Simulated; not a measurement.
Reactions of C$_{7}$H$_{16}$, SMILES `CCCCCCC`.

Calculated with an electronic-structure code (gas phase, PBE0-D4/def2-TZVP geometries, no zero-point term in ΔE). CCSD(T)/CBS adds triple-zeta CCSD(T) − MP2 to the extrapolated MP2 energy (def2 sets, frozen cores). This one scheme is used for every species, atoms too. No spin–orbit coupling; open shells (•) take unrestricted orbitals. Spin–orbit coupling would lower the free atoms: a little for C. One conformer a species, not always the lowest.

Question: Order these by ΔE at CCSD(T)/CBS, lowest first. (An estimate is asked.)
A. `CCCCCCC` → `CCCCCC` + `[CH2]` (triplet)
B. `CCCCCCC` + H₂ → `CCCCCC` + CH₄
C. `CCCCCCC` + `O=CO` → `CCCCC(=O)O` + propane
D. `CCCCCCC` + CH₃OH → `CCCCCCCO` + CH₄
E. `CCCCCCC` + `CC(C)C` → `CCCCCC(C)C` + propane
F. `CCCCCCC` → 7 C• + 16 H•
G. `CCCCCCC` + NH₃ → `CCCN` + `CCCC`
H. `CCCCCCC` + H₂O → `CCCO` + `CCCC`

Answer: B (-64.2 kJ/mol), C (-33.1 kJ/mol), D (-18.2 kJ/mol), E (+0.8 kJ/mol), G (+36.8 kJ/mol), H (+48.1 kJ/mol), A (+438.9 kJ/mol), F (+9137.6 kJ/mol).

Largest T1 diagnostic: 0.016, for `O=CO`.

Wall times of runs on species here: PBE0-D4/def2-TZVP vibrational analysis (11 runs), 0.15 s to 3.1 min each. They ran on 2 to 4 threads of various AMD EPYC and Intel Xeon processors (where recorded). Some shared hosts; development build.
